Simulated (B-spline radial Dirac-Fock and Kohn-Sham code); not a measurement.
**Relativistic shifts of the levels of Lr⁵⁷⁺**

System: Lr⁵⁷⁺, 1s2 2s2 2p6 3s2 3p6 3d10 4s2 4p6 4d10.

Both columns are ΔSCF binding energies of the configuration average from an atomic code on a B-spline grid: non-relativistic Hartree-Fock with a point nucleus, and Dirac-Fock with a finite nucleus and the Coulomb interaction alone, averaged over the two j levels with weights 2j+1.

| shell | Hartree-Fock (eV) | Dirac-Fock (eV) | shift (eV) | shift (%) |
| --- | --- | --- | --- | --- |
| 1s | 130714.7 | 157141.2 | +26426.57 | +20.22 |
| 2s | 25838.9 | 33331.8 | +7492.83 | +29.00 |
| 2p | 25153.8 | 27794.9 | +2641.11 | +10.50 |
| 3s | 8952.9 | 10987.1 | +2034.13 | +22.72 |
| 3p | 8620.5 | 9433.3 | +812.82 | +9.43 |
| 3d | 8013.1 | 8020.6 | +7.50 | +0.09 |
| 4s | 4206.8 | 4903.5 | +696.62 | +16.56 |
| 4p | 4046.4 | 4339.6 | +293.21 | +7.25 |
| 4d | 3754.5 | 3783.7 | +29.25 | +0.78 |

Relativity binds 1s, 2s, 2p, 3s, 3p, 3d, 4s, 4p, 4d more strongly, among those listed most of all 2s in relative terms.

Values without a named source are computed, but for edge energies of neutral atoms, which are taken from tables.
